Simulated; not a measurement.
The einsteinium ion Es4+, configuration [Rn] 5f9 (the NIST ground configuration). Calculated with a radial shooting solver on a logarithmic mesh with Libxc functionals: Dirac Kohn-Sham, LDA (Slater exchange, Perdew-Wang correlation), spin-unpolarised, spherical densities, point nucleus; open shells fill j = l - 1/2 first.

Normalised radial functions P(r) = r R(r) (large component), r in bohr:

r	5d3/2
0.0007859	0.0001
0.001048	0.0001
0.001409	0.0002
0.00188	0.0005
0.002527	0.0009
0.003371	0.0017
0.004532	0.0033
0.006044	0.0063
0.008126	0.0125
0.01084	0.0243
0.01457	0.0471
0.01944	0.0875
0.02613	0.1580
0.03485	0.2632
0.04686	0.4026
0.0625	0.5267
0.08403	0.5423
0.1121	0.3259
0.1507	-0.1617
0.201	-0.6602
0.2702	-0.7261
0.3604	-0.1049
0.4845	0.8525
0.6462	1.3562
0.8688	1.1317
1.159	0.5922
1.558	0.1892
2.078	0.0368
2.794	0.0034
3.726	0.0001
5.01	0.0000

5d3/2: eigenvalue -186.37 eV, 2 radial nodes at r = 0.138, 0.373 bohr, <r> = 0.740 bohr, 90 % of the charge inside 1.07 bohr.

Cost: the run behind this needed 0.28 s (wall time) on one thread of Arm Neoverse N1. The host was shared with other jobs.
